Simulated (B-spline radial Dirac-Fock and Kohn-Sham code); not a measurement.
## L3 emission of Ra⁵⁺

System: radium as Ra⁵⁺ in the configuration [Xe] 4f14 5d10 6s2 6p3.

Level of theory: independent-particle rates on relativistic LDA orbitals of the hole state (multipoles up to L = 3, Coulomb Auger matrix elements, transition energies from Dirac-Fock); a radial finite-basis atomic code.

| line | multipole | energy (eV) | rate (s⁻¹) | share (%) |
| --- | --- | --- | --- | --- |
| Lℓ | E1 | 10615.3 | 1.89e+14 | 4.30 |
| L3-M2 | E2 | 10954.8 | 2.36e+12 | 0.0536 |
| L3-M3 | E2 | 11653.1 | 2.14e+12 | 0.0485 |
| Lα2 | E1 | 12194.3 | 3.42e+14 | 7.77 |
| Lα1 | E1 | 12337.0 | 3.01e+15 | 68.3 |
| Lβ6 | E1 | 14229.7 | 4.81e+13 | 1.09 |
| Lβ15 | E1 | 14803.7 | 6.64e+13 | 1.51 |
| Lβ2 | E1 | 14837.0 | 6.05e+14 | 13.7 |
| L3-N7 | E2 | 15166.0 | 4.07e+12 | 0.0923 |
| Lβ7 | E1 | 15188.6 | 1.17e+13 | 0.267 |
| L3-O4 | E1 | 15374.2 | 1.16e+13 | 0.264 |
| Lβ5 | E1 | 15379.8 | 1.06e+14 | 2.41 |
| L3-P1 | E1 | 15418.7 | 2.56e+12 | 0.0581 |

The listed lines hold 100.0 % of the radiative rate. The radiative width is 2.90 eV in the length form and 2.94 eV in the velocity form; the two differ because the transition energies are not eigenvalue differences of the potential that gave the orbitals.

Values without a named source are computed, but for edge energies of neutral atoms, which are taken from tables.
